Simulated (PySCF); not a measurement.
**SiGeH6NCl**

SiGeH6NCl is a small molecule, neutral, singlet. The structure, one conformer, was relaxed in the gas phase by PBE0-D3(BJ)/def2-SVP. No frequency run checks that it is a minimum.

SMILES: N[SiH](Cl)[GeH3]

Coordinates in Å:
```
Si1    -0.693   -0.533   -0.419
Ge2     1.575   -0.226    0.209
Cl3    -0.692   -0.565   -2.517
N4     -1.656    0.708    0.278
H5     -1.276   -1.836    0.003
H6      2.439   -1.375   -0.337
H7      1.731   -0.167    1.740
H8      2.091    1.098   -0.387
H9     -2.667    0.629    0.256
H10    -1.372    1.678    0.184
```

Shieldings: GIAO PBE0/pcSseg-2. Shifts are against computed references at the same level: H TMS (σ 31.24 ppm), Si TMS (σ 341.3 ppm). Core levels by delta-SCF with SCAN, pcX-2 on the ionised atom and pcseg-1 elsewhere, spin-free X2C (2p3/2 is the spin-free 2p value less a third of a first-order spin-orbit splitting); from the vacuum level, for chosen atoms.

Problem. Give the NMR and core-level values of the distinct atoms.

Solution. 
| atoms | bonded to | σ (ppm) | δ (ppm) | core level (eV) |
| --- | --- | --- | --- | --- |
| Si1 | 1 Cl + 1 Ge + 1 N + 1 H | 345.7 | -4.4 | 2p3/2 107.60 |
| Ge2 | 1 Si + 3 H | 1670.4 | - | - |
| Cl3 | 1 Si | 843.0 | - | 2p3/2 205.41 |
| N4 | 1 Si + 2 H | 221.5 | - | 1s 405.12 |
| H5 | 1 Si | 25.56 | 5.68 | - |
| H6 H7 H8 | 1 Ge | 27.69 | 3.55 | - |
| H9 | 1 N | 29.68 | 1.56 | - |
| H10 | 1 N | 30.03 | 1.22 | - |

Values are those of this one static structure, with the three H of a rotating XH3 group averaged; atoms that internal rotation interchanges would show their mean in an NMR spectrum.

Problem. By CAM-B3LYP/def2-SVPD (TDDFT singlets, Tamm-Dancoff triplets, ionisation by delta-SCF), where does absorption start, and what does vertical ionisation take?

Solution. The lowest singlet lies at 6.71 eV (f 0.027), the strongest of the first 6 at 7.46 eV (f 0.224), the lowest triplet at 6.15 eV; vertical ionisation takes 10.03 eV.

Shieldings and excitations lack spin-orbit coupling, which matters at and next to atoms heavier than Zn.

Timing: 3 timed runs behind this (inputs of 10 atoms) took 16 to 66 s of wall time each, on one thread of Arm Neoverse V1. Among them: PBE0/pcSseg-2 NMR shielding, 58 s; TDDFT CAM-B3LYP/def2-SVPD, 66 s. Each time covers all that its run computed. The hosts were shared with other jobs, which can slow a run.
